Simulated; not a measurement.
Gd3+, configuration [Kr] 4d10 4f8 5s1 5p6 (not the ground configuration).

Method: Dirac Kohn-Sham, BLYP, spin-unpolarised, spherical densities, finite nucleus; open shells fill j = l - 1/2 first; Fermi nuclear charge, rms radius 5.1569 fm; computed with a radial shooting solver on a logarithmic mesh with Libxc functionals.

Energy parts (eV):
total: -306867.34
kinetic: 334580.41
electron-nucleus: -752449.33
Hartree: 117809.05
exchange-correlation: -6807.47

Orbitals (lengths in bohr, moments of r in powers of bohr; <r^-3> diverges for s and p1/2):
orbital  occ.  eigenvalue (eV)  <r^-3>      <r^2>      <r>  small-component weight
1s1/2       2        -50070.84       -  0.0006549  0.02191                5.68e-02
2s1/2       2        -8281.206       -    0.01021  0.09274                1.26e-02
2p1/2       2        -7865.780       -   0.007415  0.07745                1.26e-02
2p3/2       4        -7169.586    9908   0.008649  0.08429                1.17e-02
3s1/2       2        -1850.888       -    0.06815   0.2440                3.98e-03
3p1/2       2        -1670.638       -    0.06347   0.2336                3.92e-03
3p3/2       4        -1527.817    2100    0.07055   0.2467                3.66e-03
3d3/2       4        -1216.197   353.0    0.05631   0.2187                3.54e-03
3d5/2       6        -1185.064   313.8    0.05829   0.2228                3.47e-03
4s1/2       2        -389.3133       -     0.3464   0.5538                1.26e-03
4p1/2       2        -319.1948       -     0.3648   0.5660                1.18e-03
4p3/2       4        -287.5601   465.9     0.4040   0.5958                1.09e-03
4d3/2       4        -172.0513   66.21     0.4655   0.6331                9.24e-04
4d5/2       6        -166.3610   58.00     0.4811   0.6437                8.99e-04
5s1/2       1         -73.5912       -      1.996    1.333                2.70e-04
5p1/2       2         -54.2451       -      2.491    1.484                2.17e-04
5p3/2       4         -49.8269   64.47      2.790    1.571                1.95e-04
4f5/2       6         -31.1346   7.908      1.015   0.8804                5.18e-04
4f7/2       2         -30.4148   7.612      1.046   0.8932                5.07e-04
5d3/2       0         -24.8210   4.975      5.479    2.184                9.92e-05
5d5/2       0         -24.4013   4.337      5.660    2.221                9.60e-05
6s1/2       0         -22.8253       -      10.87    3.127                5.83e-05
6p1/2       0         -18.0738       -      14.19    3.569                4.74e-05
6p3/2       0         -17.2592   12.26      15.36    3.712                4.50e-05

The highest occupied level is 4f7/2 at -30.415 eV. The electron density at the nucleus is 6.284e+05 e/bohr^3. Summed over all electrons, <r^2> = 35.30 bohr^2, which gives a Langevin (diamagnetic) susceptibility term of -28 x 10^-6 cm^3/mol. The density falls to 0.001 e/bohr^3 at r = 3.30 bohr.

Timing: the run behind this needed 0.23 s of wall time on one thread (processor not recorded).
